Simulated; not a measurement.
Reactions of CH$_{6}$BBrSi (`C[SiH2]BBr`).

Isolated molecules relaxed with PBE0-D4/def2-TZVP; ΔE leaves out vibrations. CCSD(T)/CBS adds triple-zeta CCSD(T) − MP2 to the extrapolated MP2 energy (def2 sets, frozen cores). This one scheme is used for every species, atoms too. Double bonds are as drawn, so ΔE can hold a change between cis and trans. No spin–orbit coupling; open shells (•) take unrestricted orbitals. Spin–orbit coupling would lower the free atoms: a little for B, C, Si; clearly for Br. Bonds to Br, Se are less sure, by a few kJ/mol each and by 10 to 20 or more in all where they break to atoms, as the def2 sets lack core-valence functions. Scalar relativity is left out up to krypton. Each species was taken in one conformer, which may not be the lowest.

Order these by ΔE at CCSD(T)/CBS, lowest first. (An estimate is asked.)
A. `C[SiH2]BBr` → `BBr` + `C[SiH]`
B. `C[SiH2]BBr` + `B/C=C/O[SiH3]` → `BB[SiH2]C` + `[SiH3]O/C=C\Br`
C. `C[SiH2]BBr` → B• + Br• + C• + 6 H• + Si•
D. `C[SiH2]BBr` → `B[SiH2]CBr`
E. `C[SiH2]BBr` + `O=C[SeH]` → `BBr` + `C[SiH2][Se]C=O`
F. `C[SiH2]BBr` + `O[SiH3]` → `C[SiH2]BO[SiH3]` + HBr

E (-81.4 kJ/mol), F (-36.5 kJ/mol), D (+161.7 kJ/mol), B (+191.2 kJ/mol), A (+220.3 kJ/mol), C (+3330.6 kJ/mol).

Largest T1 diagnostic: 0.015, for `O=C[SeH]`.

Wall-clock times of runs on species here (2 to 14 atoms): PBE0-D4/def2-TZVP vibrational analysis (6 runs), 3.5 s to 3.5 min each on 2 threads; PBE0-D4/def2-TZVP relaxation (12 runs), 2.5 s to 1.8 min each on 2 to 4 threads. They ran on various AMD EPYC, Arm Neoverse and Intel Xeon processors (where recorded). Some hosts were shared, so the times are rough. The program was a development build.
